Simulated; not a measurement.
AsF, multiplicity 3 (the spin of the measured ground state), most abundant isotopes (18.9984 and 74.9216 u). Constants from fifth-degree fits in 1/R to seven points on the lowest solution found; no spin–orbit coupling, no relativity up to Kr; ω_e x_e and α_e move by some per cent with the fit.

Correlated levels freeze the inner cores; with def2 sets outer-core shells near the valence are correlated too.

Codes used: the program with Gaussian orbitals. Each number belongs to the level named beside it.

Total energies (hartree; each atom in its lowest state at that level) and vibrational constants (cm⁻¹):

```tsv
level	E(AsF) at r_e	E(F)	E(As)	ω_e	ω_e x_e
PBE/def2-TZVPP	-2335.309297	-99.669123	-2235.470241	654	3.1
B3LYP/def2-TZVPP	-2335.778424	-99.770147	-2235.848740	672	3.1
wB97M-V/def2-TZVPP	-2335.590209	-99.745271	-2235.687098	694	3.0
CCSD(T)/def2-QZVPP	-2334.510995	-99.651180	-2234.707706	698	3.2
```

Question: Work out D_e and D₀ in eV.

Answer: 
D_e = E(F) + E(As) − E(molecule), times 27.2114 eV; D₀ = D_e − (ω_e/2 − ω_e x_e/4)/8065.54.
- PBE/def2-TZVPP: D_e = 4.624, zero point 0.040, D₀ = 4.584 eV
- B3LYP/def2-TZVPP: D_e = 4.341, zero point 0.042, D₀ = 4.300 eV
- wB97M-V/def2-TZVPP: D_e = 4.295, zero point 0.043, D₀ = 4.252 eV
- CCSD(T)/def2-QZVPP: D_e = 4.139, zero point 0.043, D₀ = 4.096 eV
No counterpoise correction is made.
